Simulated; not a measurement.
`CN[SiH]Cl` radical. The species carries charge 0 and has multiplicity 2.

```tsv
atom	x (Å)	y (Å)	z (Å)
C1	-1.034	-0.015	-0.697
N2	-0.053	0.508	0.228
Si3	1.051	-0.405	1.155
Cl4	2.135	-1.654	-0.097
H5	-1.072	0.590	-1.607
H6	-0.753	-1.027	-0.992
H7	-2.041	-0.056	-0.267
H8	-0.207	1.466	0.503
H9	1.975	0.592	1.775
```

Q: List the harmonic frequencies (cm⁻¹, unscaled) at PBE0-D4/def2-TZVP. (Best estimate.)

A: Computed: 74, 109, 203, 331, 379, 514, 661, 706, 825, 1097, 1139, 1160, 1401, 1459, 1485, 1513, 2161, 3025, 3084, 3128, 3617.

Q: Is this a minimum?

A: Yes, all 21 modes are real.

Q: Give the ideal-gas thermochemistry at 298.15 K and 1 bar (rigid rotor, harmonic oscillator; point group C1, symmetry number 1).

A: Zero-point energy 167.9 kJ/mol; H(298) − E = 186.7 kJ/mol; entropy 337.7 J/(mol·K), of which translation 165.6, rotation 110.2, vibration 56.2, electronic 5.8; G(298) − E = 86.0 kJ/mol. Modes under 100 cm⁻¹ are hindered rotations or soft bends, so the harmonic entropy is rough.

Q: And at 400, 500, 600, 800 and 1000 K?

A: 
```
T (K)  H − E (kJ/mol)  S (J/mol/K)  G − E (kJ/mol)
  400           196.7        366.3            50.1
  500           207.9        391.3            12.2
  600           220.3        413.9           -28.1
  800           248.0        453.7          -114.9
 1000           278.7        487.9          -209.2
```

Wall-clock times of runs on this molecule (9 atoms): PBE0-D4/def2-TZVP relaxation, 40 s; PBE0-D4/def2-TZVP vibrational analysis, 1.7 min. They ran on 4 threads of Arm Neoverse V2. The hosts were shared, so the times are rough. The program was a development build.
